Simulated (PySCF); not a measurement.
# Calculated NMR parameters of CC(=O)C1=CC=C(Cl)[SiH2]1

- Formula: C6H7ClOSi
- SMILES: CC(=O)C1=CC=C(Cl)[SiH2]1
- Point group of the computed structure: Cs
- Degrees of unsaturation: 4
- Carbon signals: 6
- Proton signals: 4

Structure with atom numbers: `[CH3:1][C:2](=[O:3])[C:4]1=[CH:5][CH:6]=[C:7]([Cl:8])[SiH2:9]1`. Each H is labelled by its parent atom.

Computational details: NMR shieldings at PBE0/pcSseg-1/GIAO, coordinates at the GFN2-xTB level, in PySCF 2.14.0 with density-fitted response routines (averaged over atoms made equivalent by symmetry, fast rotation or ring inversion, one computed conformer, in vacuum, non-relativistic Hamiltonian).

Scale: TMS for 1H (σref 31.72), 13C (σref 186.93), 29Si (σref 349.16); 17O (σref 336.08) against H2O (reference shieldings calculated alike).

```tsv
carbon	δC, type	δH (multiplicity)	HMBC from (2–3 bonds)	span of the C tensor (ppm)
C1	26.8, CH3	2.35 (s)	–	49
C2	200.3, C	–	H(C5), H(Si9), H(C1)	198
C4	148.2, C	–	H(C5), H(C6), H(Si9), H(C1)	146
C5	158.5, CH	7.32 (d)	H(C6), H(Si9)	228
C6	149.3, CH	6.95 (d)	H(C5), H(Si9)	199
C7	168.4, C	–	H(C5), H(C6), H(Si9)	211
```

Other nuclei:
```json
{"atoms": "H(Si9)", "nucleus": "1H", "environment": "hydrogen on a silicon bonded to 2 C, in a 5-membered ring", "δ (ppm)": "4.65", "σ (ppm)": "27.06"}
{"atoms": "Si9", "nucleus": "29Si", "environment": "silicon bonded to 2 C, 2 H, in a 5-membered ring", "δ (ppm)": "-47.2", "σ (ppm)": "396.4"}
{"atoms": "O3", "nucleus": "17O", "environment": "ketone oxygen", "δ (ppm)": "677.0", "σ (ppm)": "-340.9"}
```

1. Carbon types of the structure: 3 × C, 2 × CH, 1 × CH3, leaving 2 H on heteroatoms.
2. δC 200.3: ketone carbonyl carbon; the double bond to the heteroatom, with no lone-pair donor beside it, deshields it most.
3. δC 168.4: fully substituted alkene carbon.
4. δC 158.5: β carbon of a C=C–C=O unit; conjugation with the carbonyl draws π density from the β position.
5. δC 149.3: alkene CH; an sp2 carbon of a C=C bond.
6. δC 148.2: α carbon of a C=C–C=O unit; as expected for a trigonal carbon in a double bond.

Carbons that carry Cl, above all several Cl atoms, come out too deshielded, partly because spin–orbit coupling is missing. Shifts are as computed. Against solution values, carbons near 30 ppm lie about +3 ppm off and those near 130 ppm about +5 ppm; carbons on Cl a further +6 ppm. Of 1211 compounds with measured shifts, 218 miss one by over three times the rms of a fit or turn the order of signals round; such compounds aren't used in these exercises. Unscaled 17O shifts of doubly bonded oxygen tend to come out too high, by tens of ppm or more. Experimental scales use liquid or dissolved standards, which lie at an offset from isolated H2O (liquid H2O: subtract about 36 ppm). No couplings were computed; multiplicities are counted from neighbouring protons, with m where these are inequivalent, close in shift, in a saturated or five-membered ring or joined by F or P, and br s for small geminal =CH2 splittings.

Cost: the PBE0/pcSseg-1 NMR shielding run behind this (16 atoms in its input) needed 53 s (wall time) on one thread of Intel Xeon Platinum 8259CL, with a peak memory of 0.91 GiB. The host was shared with other jobs.
